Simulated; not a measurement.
The numbers below are computed, except where a source is named.
Fm II, configuration [Hg] 5f12 6p5.5 7s1 6f0.5 (fractional occupations, a model configuration). Code: a radial shooting solver on a logarithmic mesh with Libxc functionals. Model: Dirac Kohn-Sham, exchange-only B88, spin-unpolarised, spherical densities, finite nucleus; open shells are shared between the two j in proportion to 2j + 1; Fermi nuclear charge, rms radius 5.89 fm (estimated from 0.836 A^(1/3) + 0.57 fm).

Spin-orbit splittings of the eigenvalues, e(l+1/2) - e(l-1/2), with zeta = 2 splitting/(2l+1) and mean radii in bohr:

| shell | occ. | splitting (eV) | zeta (eV) | <r> j=l-1/2 | <r> j=l+1/2 |
|---|---|---|---|---|---|
| 2p | 6 | 5848 | 3898 | 0.03950 | 0.05088 |
| 3p | 6 | 1376 | 917.7 | 0.1208 | 0.1412 |
| 3d | 10 | 264.5 | 105.8 | 0.1211 | 0.1270 |
| 4p | 6 | 373.6 | 249.1 | 0.2760 | 0.3148 |
| 4d | 10 | 66.34 | 26.54 | 0.3084 | 0.3195 |
| 4f | 14 | 18.42 | 5.264 | 0.3022 | 0.3075 |
| 5p | 6 | 96.82 | 64.55 | 0.5842 | 0.6659 |
| 5d | 10 | 14.31 | 5.723 | 0.7281 | 0.7562 |
| 5f | 12 | 1.980 | 0.5658 | 1.088 | 1.130 |
| 6p | 5.5 | 14.86 | 9.904 | 1.396 | 1.673 |
| 6d | 0 | 0.7417 | 0.2967 | 2.679 | 2.857 |
| 6f | 0.5 | 0.003236 | 0.0009246 | 10.45 | 10.48 |
| 7p | 0 | 1.368 | 0.9119 | 4.126 | 4.860 |

The run behind this took 0.38 s on one thread (processor not recorded).
